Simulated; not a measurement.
Reactions of C$_{3}$H$_{7}$NO (`COCC=N`).

Gas-phase electronic energies from the program, PBE0-D4/def2-TZVP geometries. CBS: MP2 limit from def2 TZ/QZ plus the TZ coupled-cluster correction, frozen cores. This one scheme is used for every species. DFT in def2-TZVPP. Elements past krypton have def2 core potentials. For Te outer-core shells are correlated without core-valence functions, which leaves a few kJ/mol of doubt a bond. Each species was taken in one conformer, which may not be the lowest.

```csv
reaction,MP2/CBS(def2) (kJ/mol),HF/CBS(def2) (kJ/mol),ωB97X-V (kJ/mol),CCSD/CBS(def2) (kJ/mol)
`COCC=N` + `C=N` → `C=NC=N` + `COC`,-11,-14,-10,-7
`COCC=N` + `O[SiH2]S[SiH2]F` → `CO[SiH2]S[SiH2]F` + `N=CCO`,-2,1,-4,-1
`COCC=N` + CH₃SH → `COCSC` + `C=N`,3,19,9,9
`COCC=N` + H₂O → `N=CO` + `COC`,-10,-30,-25,-11
`COCC=N` + `FC(F)(F)[TeH]` → `C[Te]C(F)(F)F` + `N=CCO`,-90,-59,-70,-78
`COCC=N` + HCl → `N=CCCl` + CH₃OH,-20,-8,-11,-14
`COCC=N` + H₂S → `COCS` + `C=N`,18,25,21,21
```

Question: Give the CCSD(T)/CBS values in the same order. (An estimate is asked.)

Answer: The calculation gave: -8, -1, 7, -11, -80, -15, 19 kJ/mol.

Largest T1 diagnostic: 0.014, for `N=CO`.

Wall-clock times of runs on species here: PBE0-D4/def2-TZVP vibrational analysis (15 runs), 0.8 s to 3.3 min each. They ran on 2 to 4 threads of various Arm Neoverse and Intel Xeon processors (where recorded). Some shared hosts; development build.
